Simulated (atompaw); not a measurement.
**Zn PAW (atompaw): all-electron and pseudo phase curves**

| Property | Result |
| --- | --- |
| Element | zinc |
| Generator | atompaw 4.2.0.5 |
| Type | PAW |
| Functional | LDA (PW92) |
| Relativity | non-relativistic |
| Frozen core | [Ar] |
| Valence charge | 12 |
| Reference configuration | 3d10 4s1.75 4p0.25 |
| Partial waves | 4s (bound): rc 2.40 bohr; 4s channel at 0.7 Ry: rc 2.40 bohr; 4p (bound): rc 2.75 bohr; 4p channel at 3.75 Ry: rc 2.75 bohr; 3d (bound): rc 0.85 bohr; 3d channel at 0.5 Ry: rc 0.85 bohr |
| Local potential | bessel scheme, radius 2.65 bohr |
| Core correction | smooth core density matched at 1.75 bohr |
| Augmentation charge | besselshape compensation charge, radius 2.65 bohr; PAW radius 2.75 bohr; waves and projectors: custom rrkj gramschmidtortho |

The phase is arctan(r·u′/u) with u = r·R(r), unwrapped; energies in Ry, scanned from -3 to 5 Ry. A pole is an energy at which the radial function vanishes at the test radius. The pseudo phase is shifted by a multiple of π to meet the all-electron one at the reference energy, and phase errors are pseudo minus all-electron; the curves can meet again beyond the range given. Levels narrower than the energy grid can be missing from the lists of poles.

Q: For each channel, where are the poles, and over which energies does the pseudopotential scatter like the atom?

A:

```json
{"channel": "s", "radius (bohr)": "2.75", "reference energy (Ry)": "-0.47", "poles, all-electron": "0.62", "poles, pseudo": "0.62", "unbroken range about the reference energy with phases within 0.05 rad": "below 3.3", "phase error 1 Ry above the reference energy (rad)": "-0.000"}
{"channel": "p", "radius (bohr)": "2.75", "reference energy (Ry)": "-0.12", "poles, all-electron": "1.55", "poles, pseudo": "1.54", "unbroken range about the reference energy with phases within 0.05 rad": "the whole range", "phase error 1 Ry above the reference energy (rad)": "-0.002"}
{"channel": "d", "radius (bohr)": "2.75", "reference energy (Ry)": "-0.84", "poles, all-electron": "-0.80, 3.33", "poles, pseudo": "-0.80, 3.43", "unbroken range about the reference energy with phases within 0.05 rad": "below 4.8", "phase error 1 Ry above the reference energy (rad)": "+0.000"}
```

Phases in the s channel:

| E (Ry) | all-electron | pseudo |
| --- | --- | --- |
| -3.00 | 1.325 | 1.325 |
| -2.52 | 1.291 | 1.291 |
| -2.04 | 1.237 | 1.237 |
| -1.56 | 1.137 | 1.137 |
| -1.08 | 0.874 | 0.874 |
| -0.60 | -0.257 | -0.257 |
| -0.12 | -1.263 | -1.263 |
| 0.36 | -1.506 | -1.506 |
| 0.84 | -1.615 | -1.615 |
| 1.32 | -1.692 | -1.692 |
| 1.80 | -1.768 | -1.768 |
| 2.28 | -1.870 | -1.871 |
| 2.76 | -2.058 | -2.064 |
| 3.24 | -2.564 | -2.607 |
| 3.72 | -3.701 | -3.781 |
| 4.20 | -4.261 | -4.303 |
| 4.68 | -4.455 | -4.486 |

Timing: the atompaw run behind this took 1 s of wall time on one thread (processor not recorded).
